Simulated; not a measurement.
Results of a calculation; reference values are marked as such.
Ionisation ladder of chlorine, from Cl I to Cl XII. Each ion is in the ground configuration listed by NIST, and IE = E(next ion) - E(this ion). Code: a radial shooting solver on a logarithmic mesh with Libxc functionals. Model: Dirac Kohn-Sham, PBE, spin-unpolarised, spherical densities, finite nucleus; open shells fill j = l - 1/2 first; Fermi nuclear charge, rms radius 3.3654 fm.

species,configuration,E (hartree),"IE, Delta-SCF (eV)",-e(HOMO) (eV),HOMO,<r> HOMO (bohr),"IE, NIST (eV)",kind,error (eV)
Cl I,[Ne] 3s2 3p5,-461.43580,13.822,8.547,3p3/2,1.85,12.968,exp.,+0.854
Cl II,[Ne] 3s2 3p4,-460.92786,25.380,19.364,3p3/2,1.71,23.814,exp.,+1.566
Cl III,[Ne] 3s2 3p3,-459.99517,38.225,31.608,3p3/2,1.60,39.8,semi-emp.,-1.575
Cl IV,[Ne] 3s2 3p2,-458.59044,52.351,45.205,3p1/2,1.51,53.2,semi-emp.,-0.889
Cl V,[Ne] 3s2 3p1,-456.66658,67.209,59.647,3p1/2,1.44,67.7,semi-emp.,-0.471
Cl VI,[Ne] 3s2,-454.19668,97.635,89.414,3s1/2,1.31,96.94,semi-emp.,+0.695
Cl VII,[Ne] 3s1,-450.60865,114.30,105.90,3s1/2,1.27,114.20,exp.,+0.1
Cl VIII,[Ne],-446.40820,349.52,322.71,2p3/2,0.401,348.31,exp.,+1.2
Cl IX,[He] 2s2 2p5,-433.56341,405.02,376.81,2p3/2,0.387,400.85,exp.,+4.2
Cl X,[He] 2s2 2p4,-418.67903,463.23,433.69,2p3/2,0.375,456.7,semi-emp.,+6.5
Cl XI,[He] 2s2 2p3,-401.65568,523.99,493.20,2p3/2,0.363,530.0,semi-emp.,-6.0
Cl XII,[He] 2s2 2p2,-382.39948,589.54,557.46,2p1/2,0.351,591.6,semi-emp.,-2.0

Reference values: NIST Atomic Spectra Database (exp. = measured, semi-emp. = semi-empirical, theory = theoretical value adopted there). Errors are taken from the NIST values before rounding. The ionisation energy per charge of the ion left behind rises most, in proportion, at Cl VIII ([Ne]), from 16.329 to 43.691 eV. Against the entries that are not theoretical the mean signed error is +0.7 % and the largest +6.6 %. Spin polarisation and multiplet splitting are left out, so open shells lie too high by an amount that depends on their filling.

Beside tabulated values, note that spin-unpolarised runs miss the spin-polarisation part of the exchange energy of open shells.

Time and hardware: 13 timed runs behind this needed 0.02 to 2.4 s of wall time each (median 0.04 s), on one thread (processor not recorded).
